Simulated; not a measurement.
(H2Al-mu-Et)2 (C₄H₁₄Al₂), relaxed as a singlet with RKS PBE0-D4/def2-SVP, starting from the GFN2-xTB geometry. Force threshold 0.02 eV/Å.

Another isomer (singlet) lies 1.86 eV lower at PBE0-D4/def2-TZVP; other spin states weren't run for this one.

Start:

Cartesian coordinates in Å:
```
Al 1.022 1.196 0.686
Al 0.383 -1.188 0.024
C -0.825 0.104 1.265
C -1.764 -1.107 1.432
C 1.404 0.315 -1.258
C 0.207 0.810 -2.075
H 0.549 2.662 0.468
H 2.177 0.939 1.696
H -0.401 -2.087 -0.971
H 1.407 -1.846 0.997
H -0.420 0.331 2.275
H -1.453 0.984 1.031
H -2.332 -1.277 0.514
H -2.467 -0.981 2.256
H -1.172 -2.014 1.619
H 2.254 0.995 -1.447
H 1.757 -0.640 -1.704
H -0.147 1.768 -1.675
H 0.440 0.950 -3.131
H -0.619 0.089 -2.002
```

| step | energy (eV) | largest force component (eV/Å) | SCF passes |
| --- | --- | --- | --- |
| 1 | -17550.9344 | 0.636 | 14 |
| 2 | -17551.1659 | 0.311 | 17 |
| 3 | -17551.2168 | 0.110 | 18 |
| 4 | -17551.2689 | 0.209 | 17 |
| 5 | -17551.3057 | 0.291 | 17 |
| 6 | -17551.3369 | 0.273 | 17 |
| 7 | -17551.3601 | 0.353 | 17 |
| 8 | -17551.3817 | 0.557 | 17 |
| 9 | -17551.4193 | 0.174 | 17 |
| 10 (rejected) | -17551.2451 | 0.852 | 17 |
| 11 | -17551.4382 | 0.111 | 17 |
| 12 | -17551.4440 | 0.046 | 17 |
| 13 | -17551.4459 | 0.106 | 18 |
| 14 | -17551.4469 | 0.042 | 13 |
| 15 | -17551.4475 | 0.012 | 18 |
| 16 | -17551.4478 | 0.012 | 18 |
| 17 | -17551.4479 | 0.016 | 18 |

Force components are those of the run's own axes.

End:

```xyz
20

Al    0.775    1.043    0.692
Al   -0.071   -1.122   -0.315
C    -1.042   -0.003    1.234
C    -1.377   -1.227    2.099
C     1.256    0.289   -1.259
C     0.623    1.077   -2.409
H     0.325    2.537    0.403
H     1.886    0.634    1.752
H    -1.207   -1.402   -1.386
H     0.826   -2.261    0.338
H    -0.898    0.840    1.945
H    -1.925    0.324    0.655
H    -1.645   -2.111    1.494
H    -2.236   -1.031    2.761
H    -0.519   -1.520    2.722
H     2.221    0.757   -0.965
H     1.652   -0.679   -1.634
H     0.318    2.083   -2.084
H     1.318    1.197   -3.255
H    -0.279    0.574   -2.789
```

By distances, no bond broke or formed. The bond that changes most is Al2–C5, from 2.22 to 2.15 Å (atoms count from 1).

The force fell under the threshold at step 15, but the optimiser went on. No frequencies were taken in this run, so the end may be a saddle point.

It took 43 s on 4 threads of Arm Neoverse V2 on a shared host.
